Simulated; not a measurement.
Starting geometry of a relaxation: [GeHF4]−, start shape: pentagonal planar.

```xyz
6

Ge     0.0418     0.0000     0.0000
H      1.4973     0.0000     0.0000
F      0.5690     1.6226     0.0000
F     -1.3385     1.0028     0.0000
F     -1.3385    -1.0028     0.0000
F      0.5690    -1.6226     0.0000
```
Charge -1, spin multiplicity 1.

Level of theory: B3LYP (VWN5)/def2-TZVPD, restricted.

After 8 energy evaluations the energy has fallen by 58.0 kcal/mol and the intended bonds are there, in a shape that is still pentagonal planar, though distorted. The end point (C2v): saddle of order 3, 636i, 279i, 188i cm⁻¹. The lowest imaginary mode moves mainly H2. The symmetry of the start probably held the run here.
Pushed off the saddle, the structure relaxes by a further 95.9 kcal/mol and now the bonds are those of the previous point, in a shape that is square pyramidal, H at the apex, trans F/F, F/F (now against before: F–Ge 1.80 against 1.79/2.09 Å; sorted bond angles differing by up to 41°). The end point (C4v): first-order saddle, 89i cm⁻¹. The lowest imaginary mode moves mainly F3, F6, F5, F4.
Followed downhill from there, the structure relaxes by a further 3.18 kcal/mol and now the bonds are those of the previous point, in a shape that is trigonal bipyramidal, trans F/F (now against before: sorted bond angles differing by up to 36°). The end point (C2v): minimum.

Final geometry:
Bond lengths (Å): Ge1–H2 1.545, Ge1–F3 1.768, Ge1–F4 1.831, Ge1–F5 1.768, Ge1–F6 1.831; angles (°): H2–Ge1–F3 122.8, H2–Ge1–F4 90.5, H2–Ge1–F5 122.8, H2–Ge1–F6 90.5, F3–Ge1–F4 89.7, F3–Ge1–F5 114.4, F3–Ge1–F6 89.7, F4–Ge1–F5 89.7, F4–Ge1–F6 178.9, F5–Ge1–F6 89.7.

Bonds are judged by distance (1.2 times the sum of covalent radii, 1.32 for bridging hydrogen, 1.5 where pieces are held stiffly; atoms across a flat four-ring of two O, N, S or halogen bridges, and doubly bridged s-block atoms, are not joined).
